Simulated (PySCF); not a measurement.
Isomers of C5H11N3Si, one GFN2-xTB conformer each. Single-point energies are computed at PBE0/pcSseg-1 (PySCF, gas phase, no added dispersion term), electronic only.

```csv
SMILES,GFN2-xTB relative energy (kcal/mol)
CC(C)n1ncc([SiH3])n1,18.8
Cc1ncnn1[SiH](C)C,0.0
N[SiH](N)Cn1cccc1,1.0
```

Conformers: `[CH3:1][CH:2]([CH3:3])[n:4]1[n:5][cH:6][c:7]([SiH3:8])[n:9]1` with C1–C2–N4–N5 -60°; `[CH3:1][c:2]1[n:3][cH:4][n:5][n:6]1[SiH:7]([CH3:8])[CH3:9]` with N5–N6–Si7–C8 -49°; `[NH2:1][SiH:2]([NH2:3])[CH2:4][n:5]1[cH:6][cH:7][cH:8][cH:9]1` with H–N1–Si2–N3 62° and -160°, N1–Si2–N3–H 68° and -69°, N1–Si2–C4–N5 57°, Si2–C4–N5–C6 81°.

Question: What does PBE0/pcSseg-1 give for the same structures?

Answer: 
```tsv
SMILES	PBE0/pcSseg-1 E (Eh)	PBE0/pcSseg-1 (kcal/mol)	GFN2-xTB (kcal/mol)	point group
N[SiH](N)Cn1cccc1	-650.34976	0.0	1.0	C1
Cc1ncnn1[SiH](C)C	-650.34775	1.3	0.0	C1
CC(C)n1ncc([SiH3])n1	-650.27701	45.7	18.8	near Cs
```

GFN2-xTB puts Cc1ncnn1[SiH](C)C lowest instead; measured from each level's own lowest isomer, the values differ by up to 26.9 kcal/mol (CC(C)n1ncc([SiH3])n1: 18.8 against 45.7). As drawn, the lowest has an N–H bond, which the highest lacks; the highest has an N–N linkage, which the lowest lacks. Neighbours under 2.5 kcal/mol apart (N[SiH](N)Cn1cccc1 and Cc1ncnn1[SiH](C)C) can change places with a better method, another conformer or zero-point energy.

Question: Which frontier levels, dipoles and rotational constants go with these structures?

Answer: 
| SMILES | HOMO (eV, PBE0/pcSseg-1) | LUMO (eV) | dipole (D) | A, B, C (MHz) |
| --- | --- | --- | --- | --- |
| N[SiH](N)Cn1cccc1 | -6.02 | 0.98 | 2.79 | 3358, 793.5, 736.5 |
| Cc1ncnn1[SiH](C)C | -7.37 | 0.07 | 3.21 | 2181, 1030, 895.0 |
| CC(C)n1ncc([SiH3])n1 | -7.53 | -0.18 | 1.10 | 3713, 705.8, 684.9 |

Question: As an exercise, what shares would exp(−E/RT) give at 298.15 K from these electronic energies alone (no entropy, no degeneracies)?

Answer: RT = 0.592 kcal/mol: N[SiH](N)Cn1cccc1 89.4 %, Cc1ncnn1[SiH](C)C 10.6 %, CC(C)n1ncc([SiH3])n1 under 0.1 %.

Timing: 3 timed runs behind this (PBE0/pcSseg-1 NMR shielding; inputs of 20 atoms) took 77 s to 2.4 min of wall time each, on one thread of Arm Neoverse N1 (where recorded). Some hosts were shared, so the times are rough.
